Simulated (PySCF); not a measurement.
**Atomic charges by several schemes**

Compound: Zr(OEt)2Cl2, C4H10Cl2O2Zr (singlet state).
Z-matrix (Å and degrees, PBE0-D3(BJ)/def2-SVP geometry), rows numbered from 1:
```
Zr
O   1  1.8927
C   2  1.3951  1  172.96
C   3  1.5131  2  111.60  1   -18.40
H   3  1.1047  2  108.57  1   103.67
H   3  1.1045  2  108.51  1  -140.39
H   4  1.1004  3  110.55  2   179.81
H   4  1.1008  3  110.69  2   -60.23
H   4  1.1009  3  110.74  2    59.84
O   1  1.8907  2  110.90  3     6.82
C  10  1.3945  1  176.55  2     5.30
C  11  1.5129 10  111.56  2     6.85
H  11  1.1046 10  108.49 12   121.97
H  11  1.1046 10  108.58 12  -122.12
H  12  1.1005 11  110.51 10   179.83
H  12  1.1008 11  110.74 10   -60.20
H  12  1.1008 11  110.66 10    59.86
Cl  1  2.3675  2  107.97  3  -111.25
Cl  1  2.3696  2  108.68  3   125.02
```

Density: PBE0/pcSseg-1 (def2-TZVP on Zr) (PySCF); schemes: Mulliken and ESP-fitted. Geometry: PBE0-D3(BJ)/def2-SVP; no solvent, vibrations or thermal averaging. Atoms past krypton carry effective core potentials; spin–orbit coupling is left out.

What partial charge does each atom carry?

In e:

```
atom                       environment  Mulliken  ESP-fitted
 Zr1  zirconium bonded to 2 Cl and 2 O    +1.379      +0.901
  O2         oxygen bonded to C and Zr    -0.671      -0.430
  C3     carbon bonded to C, O and 2 H    +0.071      +0.401
  C4        carbon bonded to C and 3 H    -0.342      -0.324
  H5                    hydrogen on C3    +0.123      -0.021
  H6                    hydrogen on C3    +0.123      -0.021
  H7                    hydrogen on C4    +0.125      +0.076
  H8                    hydrogen on C4    +0.131      +0.090
  H9                    hydrogen on C4    +0.131      +0.087
 O10         oxygen bonded to C and Zr    -0.670      -0.424
 C11     carbon bonded to C, O and 2 H    +0.069      +0.408
 C12        carbon bonded to C and 3 H    -0.339      -0.329
 H13                   hydrogen on C11    +0.124      -0.024
 H14                   hydrogen on C11    +0.123      -0.025
 H15                   hydrogen on C12    +0.124      +0.079
 H16                   hydrogen on C12    +0.131      +0.090
 H17                   hydrogen on C12    +0.131      +0.086
Cl18             chlorine bonded to Zr    -0.381      -0.311
Cl19             chlorine bonded to Zr    -0.383      -0.310
```

Mean size of the charges over all atoms: Mulliken 0.293 e, ESP-fitted 0.233 e. Each set sums to the total charge, 0, to within 0.001 e. The ESP scheme fits charges at the nuclei, held to the total charge, to the electrostatic potential on points at 1.4 to 2.0 times the van der Waals radii.

Lowest charge. All schemes agree: Mulliken O2 (-0.671); ESP-fitted O2 (-0.430).

Highest charge. All schemes agree: Mulliken Zr1 (+1.379); ESP-fitted Zr1 (+0.901).

Sum the charges by element, for elements with more than one atom.

| element | atoms | Mulliken | ESP-fitted |
| --- | --- | --- | --- |
| O | 2 | -1.341 | -0.854 |
| C | 4 | -0.541 | +0.156 |
| H | 10 | +1.266 | +0.418 |
| Cl | 2 | -0.764 | -0.621 |

How many electrons does the ESP-fitted scheme count on C3?

Z − q = 6 − (+0.401) ≈ 5.600.

These values come from a run that also computed NMR shieldings. Hardware: one thread of an Arm Neoverse V2, no GPU, shared host. Cost: 65 s wall (with the writing of density and orbital grids), 1.3 GiB resident at most.
